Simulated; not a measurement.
Relaxation of C₂₁H₂₆⁺, that is [3.6]paracyclophane with one electron fewer with UKS PBE-D4/def2-SVP.

```sh
$ dft run in.yaml --threads 2 --pin off --events-out ev --progress --plain --max-ram 32768MiB --backend cuda --devices 0, --max-vram 18GiB
```

```yaml
crystal:
  periodic: [false, false, false]
  atoms:
    - {symbol: C, position_ang: [-2.475157, -0.769059, 0.384412]}
    - {symbol: C, position_ang: [-2.614183, 0.585330, 0.710401]}
    - {symbol: C, position_ang: [-2.405473, 1.590013, -0.254364]}
    - {symbol: C, position_ang: [-2.064443, 1.186820, -1.559166]}
    - {symbol: C, position_ang: [-1.923894, -0.168597, -1.885760]}
    - {symbol: C, position_ang: [-2.124142, -1.173031, -0.918686]}
    - {symbol: C, position_ang: [-1.896486, -2.630183, -1.251575]}
    - {symbol: C, position_ang: [-0.402867, -2.978202, -1.408747]}
    - {symbol: C, position_ang: [0.444693, -2.610013, -0.189424]}
    - {symbol: C, position_ang: [1.909802, -3.040083, -0.313100]}
    - {symbol: C, position_ang: [2.821888, -2.536476, 0.818335]}
    - {symbol: C, position_ang: [3.415615, -1.129006, 0.601314]}
    - {symbol: C, position_ang: [2.440473, 0.029481, 0.570259]}
    - {symbol: C, position_ang: [1.850639, 0.512533, 1.757944]}
    - {symbol: C, position_ang: [1.015118, 1.635882, 1.748689]}
    - {symbol: C, position_ang: [0.727976, 2.325395, 0.551278]}
    - {symbol: C, position_ang: [1.278360, 1.815022, -0.638506]}
    - {symbol: C, position_ang: [2.119034, 0.691403, -0.629893]}
    - {symbol: C, position_ang: [-0.051793, 3.626206, 0.571693]}
    - {symbol: C, position_ang: [-1.495499, 3.578503, 1.107487]}
    - {symbol: C, position_ang: [-2.546046, 3.050006, 0.113829]}
    - {symbol: H, position_ang: [-2.638307, -1.535706, 1.159247]}
    - {symbol: H, position_ang: [-2.893758, 0.869077, 1.738288]}
    - {symbol: H, position_ang: [-1.900682, 1.953731, -2.333901]}
    - {symbol: H, position_ang: [-1.651569, -0.454159, -2.915196]}
    - {symbol: H, position_ang: [-2.432770, -2.893866, -2.188715]}
    - {symbol: H, position_ang: [-2.335880, -3.260628, -0.448987]}
    - {symbol: H, position_ang: [0.003195, -2.451481, -2.301797]}
    - {symbol: H, position_ang: [-0.305863, -4.065388, -1.627467]}
    - {symbol: H, position_ang: [0.385250, -1.514549, -0.022833]}
    - {symbol: H, position_ang: [0.006914, -3.075824, 0.723466]}
    - {symbol: H, position_ang: [2.316624, -2.692186, -1.290659]}
    - {symbol: H, position_ang: [1.954160, -4.150924, -0.356570]}
    - {symbol: H, position_ang: [2.267373, -2.563908, 1.783319]}
    - {symbol: H, position_ang: [3.675318, -3.236927, 0.943542]}
    - {symbol: H, position_ang: [4.156235, -0.939605, 1.408913]}
    - {symbol: H, position_ang: [3.993809, -1.135174, -0.347899]}
    - {symbol: H, position_ang: [2.080054, 0.015888, 2.715247]}
    - {symbol: H, position_ang: [0.603856, 2.008453, 2.701351]}
    - {symbol: H, position_ang: [1.061296, 2.322315, -1.592325]}
    - {symbol: H, position_ang: [2.554290, 0.332574, -1.576885]}
    - {symbol: H, position_ang: [0.518548, 4.344580, 1.201446]}
    - {symbol: H, position_ang: [-0.056792, 4.064583, -0.449615]}
    - {symbol: H, position_ang: [-1.792270, 4.607844, 1.402667]}
    - {symbol: H, position_ang: [-1.528066, 2.977159, 2.042699]}
    - {symbol: H, position_ang: [-3.553243, 3.215095, 0.556001]}
    - {symbol: H, position_ang: [-2.511327, 3.667050, -0.809755]}
basis:
  gaussian: {orbitals: def2-SVP, fitting: {mean_field: def2-universal-jkfit}}
total_charge: 1
magnetization: {spin_polarized: true, initial_magnetization: 1}
hamiltonian: {xc: pbe, dispersion: d4}
scf: {lower_state_search: "off"}
output: {orbitals: {seedname: orbitals}}
relax: {f_tol: 0.03, max_steps: 70}
```

Run time 41 s (2 threads of AMD EPYC 7R13 on a shared host and a share (18 GiB) of an NVIDIA H100 80GB HBM3), peak host memory 0.94 GiB.

Positions (Å) and forces (eV/Å) at steps 1, 2, 3, 4, 5 of 8:

```xyz
47
step=1 energy=-22151.0076 eV
C    -2.475   -0.769    0.384   -0.157    0.389    0.629
C    -2.614    0.585    0.710   -0.032   -0.811    0.533
C    -2.405    1.590   -0.254    0.049    0.867    0.238
C    -2.064    1.187   -1.559    0.288   -0.433   -0.770
C    -1.924   -0.169   -1.886    0.053    0.690   -0.393
C    -2.124   -1.173   -0.919    0.069   -0.636   -0.145
C    -1.896   -2.630   -1.252   -0.310    0.126    0.187
C    -0.403   -2.978   -1.409    0.266    0.121   -0.064
C     0.445   -2.610   -0.189   -0.010   -0.135    0.039
C     1.910   -3.040   -0.313    0.056    0.066   -0.029
C     2.822   -2.536    0.818   -0.276   -0.255    0.091
C     3.416   -1.129    0.601    0.059    0.425   -0.229
C     2.440    0.029    0.570    0.467   -0.623    0.063
C     1.851    0.513    1.758   -0.483    0.440    0.608
C     1.015    1.636    1.749    0.263   -0.606    0.668
C     0.728    2.325    0.551   -0.589    0.707    0.057
C     1.278    1.815   -0.639    0.448   -0.511   -0.703
C     2.119    0.691   -0.630   -0.377    0.535   -0.641
C    -0.052    3.626    0.572    0.126   -0.378   -0.450
C    -1.495    3.579    1.107   -0.032    0.098    0.517
C    -2.546    3.050    0.114    0.187   -0.317   -0.555
H    -2.638   -1.536    1.159   -0.015    0.044   -0.029
H    -2.894    0.869    1.738   -0.010   -0.027   -0.034
H    -1.901    1.954   -2.334   -0.043   -0.040    0.008
H    -1.652   -0.454   -2.915   -0.020    0.027    0.035
H    -2.433   -2.894   -2.189    0.036    0.067   -0.023
H    -2.336   -3.261   -0.449    0.016    0.045   -0.020
H     0.003   -2.451   -2.302    0.001   -0.039   -0.008
H    -0.306   -4.065   -1.627   -0.093    0.071    0.022
H     0.385   -1.515   -0.023    0.052    0.034    0.028
H     0.007   -3.076    0.723    0.007    0.020   -0.008
H     2.317   -2.692   -1.291    0.007   -0.054   -0.003
H     1.954   -4.151   -0.357    0.014    0.052    0.032
H     2.267   -2.564    1.783    0.035   -0.024   -0.004
H     3.675   -3.237    0.944    0.003    0.114   -0.023
H     4.156   -0.940    1.409   -0.067    0.021    0.057
H     3.994   -1.135   -0.348   -0.045    0.018    0.028
H     2.080    0.016    2.715   -0.019    0.033   -0.034
H     0.604    2.008    2.701    0.035   -0.021   -0.024
H     1.061    2.322   -1.592    0.049   -0.009    0.028
H     2.554    0.333   -1.577   -0.020    0.030    0.036
H     0.519    4.345    1.201   -0.003   -0.015    0.110
H    -0.057    4.065   -0.450    0.042   -0.003    0.047
H    -1.792    4.608    1.403    0.005   -0.071   -0.030
H    -1.528    2.977    2.043   -0.012    0.046    0.004
H    -3.553    3.215    0.556    0.008   -0.039    0.116
H    -2.511    3.667   -0.810   -0.027   -0.038    0.035
47
step=2 energy=-22151.1106 eV
C    -2.422   -0.756    0.410   -0.051    0.173    0.169
C    -2.530    0.594    0.739   -0.036   -0.304    0.141
C    -2.317    1.600   -0.240   -0.039    0.417    0.083
C    -1.989    1.194   -1.559   -0.014   -0.203   -0.289
C    -1.879   -0.157   -1.885    0.004    0.229   -0.088
C    -2.092   -1.160   -0.907    0.063   -0.241   -0.037
C    -1.890   -2.614   -1.241   -0.180    0.160    0.037
C    -0.394   -2.964   -1.405    0.133   -0.038    0.018
C     0.459   -2.620   -0.182   -0.029   -0.040   -0.050
C     1.922   -3.055   -0.309    0.022    0.010    0.042
C     2.822   -2.530    0.818   -0.024   -0.172   -0.023
C     3.387   -1.107    0.585   -0.067    0.264   -0.033
C     2.374    0.009    0.548    0.210   -0.263   -0.010
C     1.765    0.476    1.745   -0.174    0.190    0.175
C     0.929    1.589    1.737    0.150   -0.225    0.207
C     0.660    2.293    0.531   -0.269    0.378   -0.002
C     1.213    1.786   -0.672    0.227   -0.160   -0.229
C     2.045    0.666   -0.664   -0.095    0.248   -0.181
C    -0.061    3.618    0.564    0.157   -0.174    0.003
C    -1.494    3.601    1.131    0.007    0.090    0.009
C    -2.507    3.051    0.108   -0.018   -0.219   -0.092
H    -2.612   -1.522    1.178    0.023    0.008   -0.027
H    -2.830    0.880    1.760    0.048    0.021   -0.013
H    -1.868    1.957   -2.346    0.042   -0.006    0.061
H    -1.638   -0.449   -2.920   -0.006   -0.012    0.034
H    -2.424   -2.856   -2.185    0.033    0.004    0.004
H    -2.337   -3.242   -0.442    0.029    0.006   -0.025
H     0.016   -2.444   -2.300   -0.019   -0.004    0.014
H    -0.323   -4.051   -1.626   -0.007    0.017    0.005
H     0.419   -1.524   -0.005    0.003   -0.012    0.014
H     0.018   -3.084    0.729    0.004    0.001   -0.015
H     2.329   -2.728   -1.294    0.001   -0.023    0.018
H     1.969   -4.165   -0.329    0.005    0.015    0.016
H     2.278   -2.570    1.788    0.021    0.006   -0.019
H     3.701   -3.198    0.938   -0.014    0.036   -0.010
H     4.106   -0.889    1.405   -0.032   -0.003   -0.006
H     3.969   -1.101   -0.360   -0.029   -0.018    0.030
H     2.006   -0.014    2.702   -0.009   -0.017   -0.029
H     0.534    1.972    2.691   -0.034   -0.017   -0.032
H     1.036    2.324   -1.618   -0.038   -0.032    0.050
H     2.504    0.325   -1.606   -0.021   -0.024    0.033
H     0.534    4.299    1.216    0.033   -0.019    0.002
H    -0.053    4.076   -0.447   -0.022   -0.006    0.060
H    -1.792    4.634    1.404    0.011   -0.025   -0.023
H    -1.533    3.011    2.072    0.002    0.024   -0.041
H    -3.519    3.178    0.556   -0.021   -0.031   -0.011
H    -2.488    3.668   -0.815    0.014   -0.009    0.059
47
step=3 energy=-22151.1330 eV
C    -2.378   -0.745    0.427    0.054    0.005   -0.045
C    -2.479    0.602    0.755    0.043    0.002   -0.013
C    -2.287    1.609   -0.236   -0.036    0.047   -0.019
C    -1.978    1.199   -1.565    0.041   -0.012    0.042
C    -1.869   -0.150   -1.887   -0.023   -0.011    0.040
C    -2.069   -1.152   -0.899   -0.047   -0.019    0.004
C    -1.885   -2.603   -1.237   -0.040    0.074   -0.009
C    -0.389   -2.969   -1.402    0.048   -0.058    0.021
C     0.466   -2.647   -0.177   -0.019    0.013   -0.030
C     1.929   -3.080   -0.302    0.019    0.003    0.017
C     2.827   -2.532    0.814    0.046   -0.059   -0.008
C     3.362   -1.094    0.573   -0.075    0.049    0.002
C     2.337    0.004    0.534    0.071    0.003    0.006
C     1.710    0.456    1.734   -0.023   -0.014   -0.045
C     0.878    1.567    1.730   -0.022   -0.029   -0.031
C     0.631    2.294    0.525    0.006    0.080   -0.012
C     1.197    1.798   -0.684   -0.030   -0.029    0.027
C     2.021    0.677   -0.680   -0.025   -0.005    0.038
C    -0.058    3.627    0.572    0.020   -0.015    0.069
C    -1.495    3.626    1.129   -0.003    0.014   -0.061
C    -2.497    3.052    0.104   -0.006   -0.026    0.060
H    -2.548   -1.511    1.199    0.012   -0.006   -0.022
H    -2.737    0.893    1.786   -0.006    0.019   -0.043
H    -1.836    1.962   -2.346   -0.047    0.003    0.033
H    -1.637   -0.447   -2.922    0.000   -0.019    0.016
H    -2.416   -2.834   -2.185    0.020   -0.007    0.011
H    -2.336   -3.232   -0.443    0.010   -0.006   -0.007
H     0.026   -2.448   -2.293   -0.008    0.007    0.008
H    -0.334   -4.055   -1.632    0.004    0.003   -0.003
H     0.430   -1.553    0.014   -0.009   -0.011    0.008
H     0.022   -3.118    0.729    0.000   -0.009   -0.006
H     2.334   -2.768   -1.292   -0.002   -0.011    0.008
H     1.982   -4.190   -0.303    0.003    0.002    0.012
H     2.294   -2.580    1.789    0.009    0.004   -0.005
H     3.723   -3.177    0.927   -0.018    0.017   -0.010
H     4.072   -0.861    1.398   -0.008   -0.008   -0.018
H     3.947   -1.081   -0.369   -0.007   -0.015    0.007
H     1.930   -0.055    2.684    0.011   -0.011   -0.026
H     0.451    1.925    2.680    0.010    0.020   -0.037
H     1.007    2.331   -1.628    0.010    0.023    0.046
H     2.474    0.330   -1.622    0.022   -0.008    0.022
H     0.549    4.284    1.240   -0.008   -0.021   -0.030
H    -0.036    4.102   -0.431   -0.010    0.005    0.023
H    -1.795    4.663    1.381    0.006   -0.004   -0.017
H    -1.542    3.051    2.077   -0.001    0.018   -0.008
H    -3.513    3.161    0.551    0.004   -0.001   -0.031
H    -2.487    3.668   -0.818    0.005    0.005    0.014
47
step=4 energy=-22151.1246 eV rejected
C    -2.356   -0.745    0.428    0.018   -0.003   -0.027
C    -2.457    0.601    0.760    0.012   -0.026    0.031
C    -2.279    1.611   -0.230    0.007    0.001   -0.031
C    -1.977    1.203   -1.561    0.001   -0.006    0.022
C    -1.869   -0.145   -1.886   -0.013   -0.002    0.043
C    -2.064   -1.151   -0.901    0.011   -0.019   -0.007
C    -1.876   -2.599   -1.248    0.002    0.089   -0.013
C    -0.372   -2.952   -1.386    0.028    0.042    0.146
C     0.448   -2.667   -0.123   -0.072    0.045   -0.148
C     1.910   -3.093   -0.256    0.089   -0.072   -0.053
C     2.861   -2.545    0.811   -0.054   -0.015    0.065
C     3.349   -1.097    0.549    0.062    0.003   -0.028
C     2.313   -0.011    0.515    0.015    0.050   -0.015
C     1.668    0.421    1.711   -0.021    0.010    0.014
C     0.842    1.538    1.714    0.000   -0.047    0.020
C     0.615    2.287    0.520   -0.017   -0.005   -0.001
C     1.190    1.803   -0.689    0.001   -0.009    0.007
C     2.014    0.681   -0.692   -0.024   -0.005    0.048
C    -0.058    3.625    0.581    0.001    0.092   -0.015
C    -1.499    3.657    1.118   -0.005    0.015   -0.063
C    -2.495    3.052    0.109   -0.039    0.080   -0.012
H    -2.515   -1.515    1.199    0.004    0.008   -0.007
H    -2.710    0.893    1.792    0.010    0.001   -0.038
H    -1.849    1.969   -2.343   -0.020   -0.002    0.027
H    -1.638   -0.442   -2.921   -0.017   -0.007   -0.006
H    -2.383   -2.821   -2.210    0.002   -0.005   -0.026
H    -2.345   -3.237   -0.473    0.026   -0.026    0.022
H     0.063   -2.373   -2.229   -0.006    0.000   -0.046
H    -0.286   -4.020   -1.678   -0.043   -0.050    0.035
H     0.392   -1.575    0.078    0.044   -0.065    0.111
H    -0.008   -3.173    0.759   -0.008    0.047   -0.018
H     2.296   -2.793   -1.258   -0.018   -0.069    0.012
H     1.957   -4.203   -0.236    0.027   -0.002   -0.048
H     2.417   -2.626    1.826   -0.121    0.035    0.013
H     3.769   -3.178    0.848    0.078    0.017   -0.019
H     4.077   -0.841    1.352   -0.013    0.000   -0.006
H     3.916   -1.090   -0.404   -0.011    0.030   -0.009
H     1.875   -0.108    2.655   -0.007    0.001   -0.023
H     0.404    1.889    2.663    0.022   -0.015   -0.027
H     1.013    2.353   -1.626    0.014    0.018    0.026
H     2.485    0.352   -1.632    0.002   -0.012    0.017
H     0.553    4.268    1.259    0.004   -0.014   -0.037
H    -0.026    4.110   -0.417    0.024   -0.006    0.040
H    -1.791    4.706    1.313   -0.009    0.111   -0.039
H    -1.572    3.157    2.103    0.032   -0.180    0.080
H    -3.512    3.158    0.554    0.002   -0.002   -0.030
H    -2.487    3.665   -0.817   -0.020   -0.029    0.015
47
step=5 energy=-22151.1425 eV
C    -2.334   -0.737    0.435    0.009   -0.027   -0.054
C    -2.438    0.609    0.762   -0.012    0.044   -0.032
C    -2.276    1.617   -0.236    0.037   -0.057   -0.021
C    -1.980    1.203   -1.566   -0.065    0.038    0.030
C    -1.873   -0.145   -1.887   -0.007   -0.033    0.027
C    -2.055   -1.147   -0.896    0.028    0.023    0.024
C    -1.877   -2.596   -1.237   -0.007    0.004   -0.009
C    -0.381   -2.975   -1.397    0.022    0.004    0.017
C     0.468   -2.671   -0.164   -0.023    0.000   -0.023
C     1.931   -3.104   -0.290    0.012    0.009   -0.003
C     2.836   -2.541    0.811    0.025   -0.002    0.013
C     3.343   -1.093    0.560   -0.009   -0.025   -0.001
C     2.314   -0.001    0.524   -0.060   -0.004   -0.001
C     1.668    0.432    1.720    0.032   -0.020   -0.037
C     0.841    1.546    1.721    0.010    0.055   -0.040
C     0.617    2.298    0.526    0.009   -0.065   -0.008
C     1.191    1.810   -0.684   -0.005    0.053    0.043
C     2.010    0.686   -0.685    0.034   -0.015    0.039
C    -0.057    3.635    0.583   -0.021    0.036    0.020
C    -1.500    3.648    1.122   -0.014   -0.017   -0.003
C    -2.496    3.058    0.101    0.014    0.041    0.042
H    -2.489   -1.504    1.210    0.016    0.000   -0.002
H    -2.692    0.903    1.792    0.019    0.006   -0.011
H    -1.875    1.967   -2.353    0.010   -0.005    0.025
H    -1.659   -0.446   -2.925   -0.005   -0.006    0.002
H    -2.404   -2.824   -2.188    0.008   -0.003    0.002
H    -2.332   -3.227   -0.447   -0.006   -0.005    0.005
H     0.040   -2.443   -2.278    0.002   -0.001   -0.002
H    -0.332   -4.058   -1.641   -0.007    0.000    0.003
H     0.431   -1.580    0.039    0.003   -0.009    0.007
H     0.020   -3.153    0.733    0.000   -0.006    0.003
H     2.333   -2.806   -1.285   -0.002   -0.010    0.003
H     1.987   -4.214   -0.274    0.003   -0.001    0.006
H     2.323   -2.597    1.796   -0.005    0.001   -0.007
H     3.745   -3.169    0.909   -0.006    0.013   -0.002
H     4.057   -0.849    1.378    0.006   -0.002   -0.007
H     3.923   -1.080   -0.385    0.000   -0.001   -0.007
H     1.879   -0.092    2.665   -0.007   -0.008   -0.013
H     0.413    1.902    2.671   -0.015   -0.007   -0.014
H     1.026    2.368   -1.618   -0.013   -0.006    0.017
H     2.481    0.353   -1.623    0.000   -0.006    0.008
H     0.554    4.278    1.261   -0.018   -0.007   -0.011
H    -0.023    4.122   -0.413    0.009    0.002    0.000
H    -1.798    4.691    1.349    0.004    0.000   -0.009
H    -1.558    3.095    2.083   -0.001    0.005    0.001
H    -3.515    3.160    0.542    0.005    0.009   -0.012
H    -2.488    3.671   -0.822   -0.003    0.001   -0.012
```

Single mean-field runs in def2-SVP are fitted with def2-universal-jkfit.
